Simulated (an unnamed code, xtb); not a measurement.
## Two isomers of C4H11BNP

Structure I is `PBN1CCCC1`, a singlet and structure II is `C=CCCNBP`, a singlet. Both are isolated molecules in the gas phase, relaxed with PBE-D3(BJ)/def2-SVP, each in the lowest conformer that the search found.

**Question.** Estimate which is lower in electronic energy at CCSD(T)/def2-SVP + ΔMP2/def2-TZVPP, and by roughly how much.

**Answer.** The CCSD(T)/def2-SVP + ΔMP2/def2-TZVPP calculation puts structure I lower, by 0.581 eV.

How the difference moves with the method:

| level | geometry | E(II) − E(I) (eV) | departure from the last row (eV) | job, with rough time for the two |
| --- | --- | --- | --- | --- |
| GFN2-xTB | GFN2-xTB | +1.371 | +0.790 | optimisation |
| HF/STO-3G | GFN2-xTB | +2.135 | +1.554 | single point, 0.44 s |
| r2SCAN-D4/def2-SVP | GFN2-xTB | +0.738 | +0.157 | single point, 5 s |
| PBE-D3(BJ)/def2-SVP | PBE-D3(BJ)/def2-SVP | +0.700 | +0.119 | optimisation, 41 s |
| HF/def2-SVP | PBE-D3(BJ)/def2-SVP | +0.557 | −0.024 | part of the CCSD(T) run |
| MP2/def2-SVP | PBE-D3(BJ)/def2-SVP | +0.717 | +0.136 | part of the CCSD(T) run |
| CCSD(T)/def2-SVP | PBE-D3(BJ)/def2-SVP | +0.630 | +0.049 | single point |
| CCSD(T)/def2-SVP + ΔMP2/def2-TZVPP | PBE-D3(BJ)/def2-SVP | +0.581 |  | single point, 2 min |

As drawn, II has 1 C=C, 1 N–H in place of 1 C–N, 1 C–C, 1 C–H. Structure I has a 5-membered ring, II no ring.

The levels shown agree on the order. The largest departure from CCSD(T)/def2-SVP + ΔMP2/def2-TZVPP is that of HF/STO-3G, 1.554 eV. The last row adds to CCSD(T) the change of the MP2 difference between the two basis sets, here −0.049 eV.

With thermal terms from frequencies at re-optimised GFN2-xTB minima (ideal gas, soft modes damped towards free rotors, one conformer each, 298.15 K, 1 atm): the zero-point term adds −0.088 eV; ΔH is +0.528 and ΔG +0.443 eV.

The correlated steps freeze 11 core orbitals. Run with the unnamed code, xtb 6.7.1; the last row on 4 threads of Arm Neoverse V1 on a shared host.

Wall-clock times with 18 atoms in the input: unnamed code (10 runs), 0.22 to 46 s each. They ran on 4 threads of Arm Neoverse V1. Each time covers all that its run computed. The machines were shared, and the unnamed code was a development build.
